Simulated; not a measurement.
```yaml
crystal:
  periodic: [false, false, false]
  atoms:
    - {symbol: Ge, position_ang: [0.176183, 0.441765, -1.878111]}
    - {symbol: Ge, position_ang: [0.803168, 1.279327, 0.409879]}
    - {symbol: Ge, position_ang: [-1.744139, 1.320616, 0.480632]}
    - {symbol: Ge, position_ang: [0.262267, -0.774771, 1.757480]}
    - {symbol: Ge, position_ang: [-1.140742, -1.026105, -0.316116]}
    - {symbol: Ge, position_ang: [1.643252, -1.240842, -0.453763]}
basis:
  gaussian: {orbitals: def2-SVP, initial_orbitals: start.molden}
total_charge: 1
magnetization: {spin_polarized: true, initial_magnetization: 1}
hamiltonian: {xc: {name: CAM-B3LYP}, dispersion: d4}
scf: {omitted_lower_state_checks: [starts]}
output: {orbitals: {seedname: orbitals}}
```

The file start.molden holds the orbitals of an earlier run on this structure, at another level or in another basis.

```sh
$ dft run in.yaml --threads 4 --pin off --events-out ev --progress --plain --max-ram 4787MiB
```

(1) Does this run fit into the memory that it is given?

## Answers

(1) No. It has 192 basis functions, and the program plans for 6 GiB where 5 GiB are given.

Timing: the CAM-B3LYP-D4/def2-SVP single point behind this (6 atoms in its input) lasted 1.6 s of wall time on 4 threads of Arm Neoverse V2. The host was shared, and the program was a development build.
